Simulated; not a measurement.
U LII, 41 electrons, occupied as [Kr] 4d5. Calculated with a radial shooting solver on a logarithmic mesh with Libxc functionals: scalar-relativistic Kohn-Sham, SCAN, spin-polarised, spherical densities, finite nucleus; open shells are filled with parallel spins first (spin-orbit coupling, left out, can overturn this in heavy ions); meta-GGA in the generalised Kohn-Sham scheme; Fermi nuclear charge, rms radius 5.8571 fm.

Unscreened Slater integrals over Kohn-Sham orbitals (hartree). They are taken over the spin-up orbitals.

F0(4d,4d): 2.8979
F2(4d,4d): 1.4743
F4(4d,4d): 1.0061
F0(4d,4p): 2.8853
F2(4d,4p): 1.4736
G1(4d,4p): 1.8251
G3(4d,4p): 1.1729
F0(4d,4s): 2.9526
G2(4d,4s): 1.4711
F0(4d,3d): 3.7023
F2(4d,3d): 1.1159
F4(4d,3d): 0.56487
G0(4d,3d): 0.35077
G2(4d,3d): 0.45316
G4(4d,3d): 0.35900
F0(4p,4p): 2.8819
F2(4p,4p): 1.4962
F0(4p,4s): 2.9467
G1(4p,4s): 1.9736
F0(4p,3d): 3.6470
F2(4p,3d): 1.0599
G1(4p,3d): 0.34108
G3(4p,3d): 0.34699
F0(4s,4s): 3.0195
F0(4s,3d): 3.7712
G2(4s,3d): 0.36818
F0(3d,3d): 6.6494
F2(3d,3d): 3.4071
F4(3d,3d): 2.1967

Derived for the open shells (J is the average intra-shell exchange parameter used in DFT+U). 4d: Racah B = F2/49 - 5 F4/441 = 0.01868 hartree, C = 35 F4/441 = 0.07985 hartree, C/B = 4.27, F4/F2 = 0.682, J = (F2 + F4)/14 = 0.1772 hartree.

Time and hardware: the run behind this took 0.24 s on one thread (processor not recorded).
